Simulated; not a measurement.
Polarisabilities and homonuclear dispersion coefficients (atomic units). Calculated with a radial shooting solver on a logarithmic mesh with Libxc functionals: scalar-relativistic Kohn-Sham, exchange-only LDA, spin-polarised, spherical densities, finite nucleus; open shells are filled with parallel spins first (spin-orbit coupling, left out, can overturn this in heavy ions); Fermi nuclear charge, rms radius of each element as measured or else 0.836 A^(1/3) + 0.57 fm. Response by self-consistent Sternheimer equations with the Hartree and adiabatic exchange-only LDA kernel, the relativistic mass of each level held fixed and spin-orbit coupling left out. For heavy and open-shell atoms this level of theory can miss by tens of per cent. "Uncoupled" leaves out the induced potential. Quadrupole and octupole values are given only where no p, d or f shell is open.

[
 {"species": "Rf+", "configuration": "[Rn] 5f14 6d1 7s2", "alpha1 (bohr^3)": "46.49", "alpha1, uncoupled": "86.09", "C6": "489.0"},
 {"species": "Ta2+", "configuration": "[Xe] 4f14 5d3", "alpha1 (bohr^3)": "16.24", "alpha1, uncoupled": "23.04", "C6": "93.26"},
 {"species": "C+", "configuration": "[He] 2s2 2p1", "alpha1 (bohr^3)": "6.375", "alpha1, uncoupled": "10.29", "C6": "15.54"},
 {"species": "Es+", "configuration": "[Rn] 5f11 7s1", "alpha1 (bohr^3)": "51.20", "alpha1, uncoupled": "86.21", "C6": "453.1"},
 {"species": "Pu+", "configuration": "[Rn] 5f6 7s1", "alpha1 (bohr^3)": "65.63", "alpha1, uncoupled": "144.3", "C6": "-"},
 {"species": "Tc+", "configuration": "[Kr] 4d5 5s1", "alpha1 (bohr^3)": "33.89", "alpha1, uncoupled": "55.62", "C6": "255.2"}
]

Time and hardware: 6 timed runs behind this took 0.49 to 11 s of wall time each (median 3.8 s), on one thread (processor not recorded).
